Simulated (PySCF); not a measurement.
## Vertical excitation energies

Compound: C₅H₇F₃O.
Atom-mapped SMILES: `[CH3:1][CH2:2][O:3]/[CH:4]=[CH:5]/[C:6]([F:7])([F:8])[F:9]` (hydrogens: H10, H11, H12 on C1; H13, H14 on C2; H15 on C4; H16 on C5)

Cartesian coordinates in Å at the GFN2-xTB level; atoms count from 1:
```
atom  x, y, z in Å
C1    -2.7311    0.5510    0.7678
C2    -1.4084    0.4021    0.0353
O3    -0.4848   -0.2236    0.9189
C4     0.7475   -0.4573    0.4895
C5     1.2749   -0.1806   -0.7047
C6     2.6855   -0.5096   -1.0317
F7     3.3516   -1.0988   -0.0282
F8     3.4002    0.5843   -1.3684
F9     2.7840   -1.3409   -2.0900
H10   -3.4584    1.0273    0.1171
H11   -3.1034   -0.4252    1.0650
H12   -2.5973    1.1580    1.6587
H13   -1.5313   -0.2174   -0.8620
H14   -1.0184    1.3829   -0.2645
H15    1.3397   -0.9347    1.2612
H16    0.7421    0.2915   -1.5126
```

Method used: PySCF, TDDFT CAM-B3LYP/def2-SVPD, vertical, gas phase, core orbitals frozen in the response.

Problem. What does the calculation give for the low-lying excited states?

Solution. 

| state | E (eV) | E (kJ/mol) | λ (nm) | f | symmetry | main configurations (H = HOMO, L = LUMO) |
| --- | --- | --- | --- | --- | --- | --- |
| S1 | 7.06 | 681 | 175.7 | 0.420 | A′ | H→L (96%) |
| S2 | 7.24 | 699 | 171.3 | 0.041 | A″ | H→L+1 (82%), H→L+3 (9%) |
| S3 | 7.48 | 722 | 165.7 | 0.0001 | – | H→L+2 (76%), H→L+3 (13%) |
| S4 | 8.20 | 791 | 151.2 | 0.0070 | A″ | H→L+3 (69%), H→L+1 (9%) |
| S5 | 8.52 | 822 | 145.5 | 0.0000 | – | H-2→L (84%) |
| S6 | 8.57 | 827 | 144.7 | 0.018 | A′ | H→L+5 (95%) |
| S7 | 8.68 | 837 | 142.9 | 0.012 | A″ | H→L+6 (59%), H→L+4 (11%) |
| S8 | 8.94 | 863 | 138.7 | 0.0023 | A″ | H→L+4 (65%), H→L+6 (18%) |

Triplets, Tamm–Dancoff:

| state | E (eV) | λ (nm) | main configurations (H = HOMO, L = LUMO) |
| --- | --- | --- | --- |
| T1 | 4.43 | 280.0 | H→L (94%) |
| T2 | 7.12 | 174.0 | H→L+1 (78%), H→L+3 (10%) |
| T3 | 7.33 | 169.1 | H→L+2 (73%), H→L+3 (12%) |

The lowest singlet lies at 7.06 eV (176 nm, vacuum ultraviolet) and is strong; its leading configuration is HOMO→LUMO (96%). The lowest level is also the most intense of those listed (f = 0.420). Löwdin shares by element: HOMO carbon 55% or more, oxygen 26% (atoms not listed hold the other 19%); LUMO carbon 60% or more, oxygen 14%, hydrogen 6% or more (atoms not listed hold the other 20%). Weighted by f, the mean energy of these states is 7.19 eV. Of the 8 states listed, 4 reach f = 0.01 and 2 stay under 0.0005. The listed states span 1.88 eV, and the widest gap between neighbours is 0.72 eV (S3 to S4). Symmetry labels in Cs follow from the direction of the transition dipole and are given only for states with f of 0.002 or more. The window holds the lowest 8 singlets.

On an x86-64 server with one thread, no GPU, on a shared host, this took 65 s of wall time.

One conformer stands for the species.
